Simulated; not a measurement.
Gas-phase electronic energies from the program, PBE0-D4/def2-TZVP geometries. CCSD(T)/CBS adds triple-zeta CCSD(T) − MP2 to the extrapolated MP2 energy (def2 sets, frozen cores). DFT in def2-TZVPP. def2 core potentials past Kr. For Mo, Sb outer-core shells are correlated without core-valence functions, which leaves a few kJ/mol of doubt a bond. Each species was taken in one conformer, which may not be the lowest.

`[CH3][SbH][CH2]S` + `[OH][Mo]([OH])([F])([F])([F])[Cl]` → `C[O][Mo]([OH])([F])([F])([F])[Cl]` + `S[CH2][SbH2]`  (substitution at a C–Sb bond)

`[CH3][SbH][CH2]S`:

```xyz
11

C    -0.862    1.493   -0.405
Sb    1.141    0.730   -0.581
C     0.606   -1.370   -0.352
S    -0.542   -1.802    0.966
H    -1.419    0.890    0.312
H    -1.345    1.452   -1.381
H    -0.822    2.531   -0.072
H     1.483    0.895    1.091
H     1.529   -1.944   -0.268
H     0.117   -1.674   -1.280
H     0.115   -1.202    1.970
```

`[OH][Mo]([OH])([F])([F])([F])[Cl]`:

```xyz
9

O    -1.257   -0.763   -0.785
Mo    0.016    0.105    0.241
O     0.674    1.082   -1.162
F     1.381   -1.078   -0.183
F    -1.175    1.440    0.643
F    -0.530   -1.152    1.506
Cl    1.321    0.943    1.919
H    -1.817   -1.451   -0.405
H     1.388    0.874   -1.774
```

`C[O][Mo]([OH])([F])([F])([F])[Cl]`:

Z-matrix (Å, degrees):
```
Mo
F 1 1.846
O 1 1.794 2 95.0
F 1 1.853 2 92.4 3 -169.2
Cl 1 2.317 2 171.5 3 103.7
O 1 1.871 2 93.5 3 -86.5
F 1 1.846 2 84.3 3 101.4
C 3 1.393 1 144.2 2 -141.4
H 6 0.964 1 119.0 2 -89.4
H 8 1.096 3 108.0 1 -58.8
H 8 1.094 3 108.6 1 60.2
H 8 1.091 3 109.0 1 -179.1
```

`S[CH2][SbH2]`:

Cartesian coordinates in Å:
```
S -1.874 0.147 -0.427
C -0.197 0.449 0.151
Sb 0.725 -1.474 0.598
H -2.237 1.424 -0.641
H -0.197 1.022 1.079
H 0.403 0.956 -0.602
H 2.249 -0.747 0.877
H 1.127 -1.777 -1.035
```

Is it downhill or uphill in electronic energy at CCSD(T)/CBS, and by how much? (An estimate is asked.)

The program gave: Uphill: ΔE = +0.35 eV.

What do these levels give: PBE-D4, r2SCAN-D4, PBE0-D4, ωB97X-V, B2PLYP, PBE, r2SCAN, PBE0, HF/def2-TZVPP, MP2/def2-TZVPP, SCS-MP2/def2-TZVPP, HF/CBS(def2)? (Estimate.)

The calculation gave: PBE-D4 0.36, r2SCAN-D4 0.35, PBE0-D4 0.35, ωB97X-V 0.30, B2PLYP 0.27, PBE 0.35, r2SCAN 0.35, PBE0 0.34, HF/def2-TZVPP 0.21, MP2/def2-TZVPP 0.28, SCS-MP2/def2-TZVPP 0.24, HF/CBS(def2) 0.21 eV.

Largest T1 diagnostic among the species: 0.025, so the coupled-cluster value is less sure than usual.

In def2-TZVPP, CCSD(T) changes the Hartree–Fock value by +0.07 eV (the triples alone add −0.01 eV) and MP2 changes it by +0.07 eV.

Wall-clock times of runs on species here (8 to 12 atoms): PBE0-D4/def2-TZVPP single point (4 runs), 3.1 to 11 s each on 2 to 4 threads, plus one NVIDIA H100 GPU for 2 of the runs; PBE-D4/def2-TZVPP single point (4 runs), 2.9 to 16 s each on 2 to 4 threads, plus one NVIDIA H100 GPU for 2 of the runs; CCSD(T)/def2-TZVPP single point (4 runs), 34 s to 3.2 min each on 2 to 4 threads, plus one NVIDIA H100 GPU for 2 of the runs; PBE0-D4/def2-TZVP vibrational analysis (2 runs), 1.7 to 2.1 min each on 2 threads, plus one NVIDIA H100 GPU for one of the runs. They ran on various AMD EPYC and Arm Neoverse processors. The hosts and some GPUs were shared, and the program was a development build.
